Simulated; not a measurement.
Values are calculated unless marked as measured or tabulated.
Species: the erbium ion Er2+. Configuration: [Xe] 4f12.

Level of theory: scalar-relativistic Kohn-Sham, B86b exchange with PBE correlation, spin-polarised, spherical densities, finite nucleus; open shells are filled with parallel spins first (spin-orbit coupling, left out, can overturn this in heavy ions); Fermi nuclear charge, rms radius 5.2516 fm (a radial shooting solver on a logarithmic mesh with Libxc functionals).

Energy parts (eV):
part                      energy
total                 -356073.86
kinetic                385969.70
electron-nucleus      -872848.52
Hartree                138381.58
exchange-correlation    -7576.62

Orbitals (lengths in bohr, moments of r in powers of bohr; r(90%) holds 90 % of the orbital's charge):
orbital  occ.  eigenvalue (eV)  r(90%)      <r>
1s up       1        -57381.63  0.0369  0.02037
1s down     1        -57381.63  0.0369  0.02037
2s up       1        -9652.067   0.134  0.08646
2s down     1        -9652.048   0.134  0.08646
2p up       3        -8539.453   0.125  0.07671
2p down     3        -8539.439   0.125  0.07671
3s up       1        -2174.076   0.330   0.2254
3s down     1        -2173.234   0.330   0.2253
3p up       3        -1835.507   0.336   0.2245
3p down     3        -1834.666   0.336   0.2245
3d up       5        -1411.388   0.317   0.2038
3d down     5        -1410.747   0.317   0.2037
4s up       1        -441.0635   0.730   0.5082
4s down     1        -439.2732   0.730   0.5082
4p up       3        -329.7062   0.784   0.5390
4p down     3        -327.9433   0.784   0.5391
4d up       5        -180.4688   0.878   0.5837
4d down     5        -178.7357   0.879   0.5841
4f up       7         -18.1559    1.42   0.8126
4f down     5         -16.6471    1.46   0.8296
5s up       1         -66.7214    1.81    1.250
5s down     1         -65.8776    1.82    1.255
5p up       3         -41.0760    2.18    1.481
5p down     3         -40.4763    2.20    1.491

The highest occupied level is 4f down at -16.647 eV. Summed over all electrons, <r^2> = 37.16 bohr^2, which gives a Langevin (diamagnetic) susceptibility term of -29.4 x 10^-6 cm^3/mol. The density falls to 0.001 e/bohr^3 at r = 3.34 bohr.

The run behind this needed 0.27 s on one thread (processor not recorded).
